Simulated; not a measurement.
The numbers below are computed, except where a source is named.
All-electron atom: Es VI in [Rn] 5f8. Code: a radial shooting solver on a logarithmic mesh with Libxc functionals. Model: scalar-relativistic Kohn-Sham, LDA (Slater exchange, Perdew-Wang correlation), spin-polarised, spherical densities, finite nucleus; open shells are filled with parallel spins first (spin-orbit coupling, left out, can overturn this in heavy ions); Fermi nuclear charge, rms radius 5.85 fm (estimated from 0.836 A^(1/3) + 0.57 fm).

Normalised radial functions P(r) = r R(r), r in bohr:

r	6p up	5f up	5f down
0.0006773	0.0018	0.0000	0.0000
0.0007822	0.0022	0.0000	0.0000
0.0009107	0.0028	0.0000	0.0000
0.001052	0.0036	0.0000	0.0000
0.001215	0.0045	0.0000	0.0000
0.001403	0.0056	0.0000	0.0000
0.00162	0.0070	0.0000	0.0000
0.001871	0.0087	0.0000	0.0000
0.002161	0.0109	0.0000	0.0000
0.002495	0.0136	0.0000	0.0000
0.002905	0.0172	0.0000	0.0000
0.003355	0.0214	0.0000	0.0000
0.003874	0.0265	0.0000	0.0000
0.004475	0.0327	0.0000	0.0000
0.005168	0.0403	0.0000	0.0000
0.005968	0.0494	0.0000	0.0000
0.006892	0.0602	0.0001	0.0001
0.00796	0.0728	0.0001	0.0001
0.009267	0.0882	0.0002	0.0002
0.0107	0.1047	0.0003	0.0003
0.01236	0.1227	0.0005	0.0005
0.01427	0.1415	0.0008	0.0008
0.01648	0.1602	0.0014	0.0014
0.01904	0.1771	0.0022	0.0022
0.02199	0.1900	0.0037	0.0036
0.02539	0.1962	0.0059	0.0059
0.02956	0.1916	0.0097	0.0097
0.03414	0.1731	0.0154	0.0153
0.03943	0.1378	0.0241	0.0239
0.04553	0.0842	0.0370	0.0367
0.05258	0.0135	0.0558	0.0554
0.06073	-0.0692	0.0824	0.0819
0.07013	-0.1537	0.1190	0.1182
0.081	-0.2249	0.1673	0.1662
0.09429	-0.2658	0.2321	0.2305
0.1089	-0.2537	0.3055	0.3034
0.1258	-0.1820	0.3865	0.3838
0.1452	-0.0542	0.4672	0.4639
0.1677	0.1071	0.5352	0.5312
0.1937	0.2617	0.5743	0.5700
0.2237	0.3594	0.5672	0.5626
0.2584	0.3566	0.4984	0.4940
0.3008	0.2245	0.3497	0.3459
0.3474	-0.0006	0.1395	0.1367
0.4012	-0.2599	-0.1222	-0.1235
0.4633	-0.4676	-0.4067	-0.4061
0.5351	-0.5428	-0.6775	-0.6743
0.618	-0.4417	-0.8974	-0.8911
0.7137	-0.1771	-1.0378	-1.0287
0.8242	0.1854	-1.0862	-1.0756
0.9595	0.5709	-1.0428	-1.0334
1.108	0.8472	-0.9315	-0.9263
1.28	0.9825	-0.7778	-0.7791
1.478	0.9683	-0.6078	-0.6159
1.707	0.8352	-0.4433	-0.4564
1.971	0.6359	-0.2998	-0.3150
2.277	0.4266	-0.1861	-0.2003
2.629	0.2499	-0.1045	-0.1158
3.061	0.1208	-0.0500	-0.0574
3.535	0.0511	-0.0216	-0.0258
4.082	0.0179	-0.0080	-0.0099
4.715	0.0051	-0.0024	-0.0032

6p up: eigenvalue -83.049 eV, 4 radial nodes at r = 0.0539, 0.153, 0.347, 0.768 bohr, <r> = 1.48 bohr, 90 % of the charge inside 2.10 bohr. 5f up: eigenvalue -69.792 eV, 1 radial node at r = 0.376 bohr, <r> = 1.01 bohr, 90 % of the charge inside 1.56 bohr. 5f down: eigenvalue -66.031 eV, 1 radial node at r = 0.376 bohr, <r> = 1.02 bohr, 90 % of the charge inside 1.59 bohr.

Run time: the run behind this took 0.31 s on one thread (processor not recorded).
